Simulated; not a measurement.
Results of a calculation; reference values are marked as such.
All-electron atom: Hs XI in [Rn] 5f12 (the NIST ground configuration). Level of theory: scalar-relativistic Kohn-Sham, PBE, spin-polarised, spherical densities, finite nucleus; open shells are filled with parallel spins first (spin-orbit coupling, left out, can overturn this in heavy ions); Fermi nuclear charge, rms radius 5.97 fm (estimated from 0.836 A^(1/3) + 0.57 fm) (a radial shooting solver on a logarithmic mesh with Libxc functionals).

Normalised radial functions P(r) = r R(r), r in bohr:

```
   r/bohr * 6s up, o 6s down, + 6p down (the largest magnitude, 1.23, reaches the edge; | marks zero, & curves that meet)
 0.001267                             +  &
 0.001676                             +   &
 0.002236                             +   &
 0.002958                             |+  &
 0.003946                             |+  &
 0.005221                             |+  &
 0.006963                             | +&
 0.009287                             |& +
  0.01229                            &|   +
  0.01639                          &  |    +
  0.02169                        &    |    +
  0.02892                       &     |    +
  0.03858                         &   |  +
  0.05104                            +|&
  0.06808                        +    |      &
  0.09007                      +      |       &
   0.1201                          +  |&
   0.1602                    &        |    +
    0.212                   &         |         +
   0.2828                             |  &
   0.3741                   +         |              &
    0.499                +            |        &
   0.6603                &            |+
   0.8806  &                          |                  +
    1.175       &                     |                        +
    1.554                   &         |               +
    2.073                           & |     +
    2.743                             &+
    3.658                             &
```

6s up: eigenvalue -254.06 eV, 5 radial nodes at r = 0.0111, 0.0479, 0.125, 0.271, 0.565 bohr, <r> = 0.985 bohr, 90 % of the charge inside 1.38 bohr. 6s down: eigenvalue -252.87 eV, 5 radial nodes at r = 0.0111, 0.0479, 0.125, 0.271, 0.565 bohr, <r> = 0.987 bohr, 90 % of the charge inside 1.38 bohr. 6p down: eigenvalue -188.29 eV, 4 radial nodes at r = 0.0477, 0.135, 0.303, 0.652 bohr, <r> = 1.18 bohr, 90 % of the charge inside 1.65 bohr.

The calculation behind this took 0.53 s of wall time on one thread (processor not recorded).
